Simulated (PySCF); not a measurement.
A PySCF script (with the pyscf-properties extension) for the NMR shieldings of SMILES FB(F)CB(F)Cl, CH$_{2}$B$_{2}$ClF$_{3}$, on a GFN2-xTB geometry:

```python
import basis_set_exchange as bse
import numpy as np
from pyscf import gto, dft
from pyscf.prop import nmr

atoms = """
F     1.316113    1.845884   -0.253110
B     1.188622    0.549597   -0.076173
F     1.955240    0.053675    0.868119
C     0.175587   -0.328338   -0.914068
B    -1.256853   -0.341646   -0.227157
F    -1.482160   -1.167088    0.781139
Cl   -2.542106    0.675340   -0.695228
H     0.550550   -1.350824   -0.952738
H     0.108569    0.069393   -1.924832
"""
names = dict.fromkeys(["F", "B", "C", "Cl", "H"], "pcSseg-1")
basis = {el: gto.basis.parse(bse.get_basis(n, elements=[el], fmt="nwchem")) for el, n in names.items()}
mol = gto.M(atom=atoms, basis=basis, charge=0, verbose=0)
mf = dft.RKS(mol, xc="PBE0")
mf.grids.level = 2
mf.grids.alignment = dft.numint.BLKSIZE   # the property module wants whole blocks of grid points
mf.conv_tol = 1e-9
mf.kernel()

calc = nmr.RKS(mf)   # GIAO
C = mf.mo_coeff
Co = C[:, mf.mo_occ > 0]
resp = mf.gen_response(singlet=True, hermi=2)
def vind(x):   # induced exchange potential for any number of trial vectors
    d = np.einsum("pi,xij,qj->xpq", C, 2 * x.reshape(-1, C.shape[1], Co.shape[1]), Co, optimize=True)
    return np.einsum("xpq,pi,qj->xij", resp(d - d.transpose(0, 2, 1)), C, Co, optimize=True).ravel()
mo1, _ = nmr.rhf.solve_mo1(calc, with_cphf=vind)
sigma = calc.kernel(mo1)
for i, s in enumerate(sigma):   # ppm
    print("%2d %-2s %9.2f" % (i, mol.atom_pure_symbol(i), np.trace(s) / 3))
```

Question: Give the expected output.

Answer: 
```
 0 F     232.45
 1 B      73.56
 2 F     231.79
 3 C     172.25
 4 B      55.99
 5 F     179.32
 6 Cl    747.78
 7 H      30.40
 8 H      30.34
```

These numbers come from an equivalent density-fitted implementation of the same equations, which agrees with the script to about 0.01 ppm for H and up to a few tenths of a ppm for heavy atoms, so last digits may differ.

Size and cost of the density-fitted run: 136 basis functions, 22 s wall time on 1 thread of an Arm Neoverse N1, shared host; peak memory 0.64 GiB.
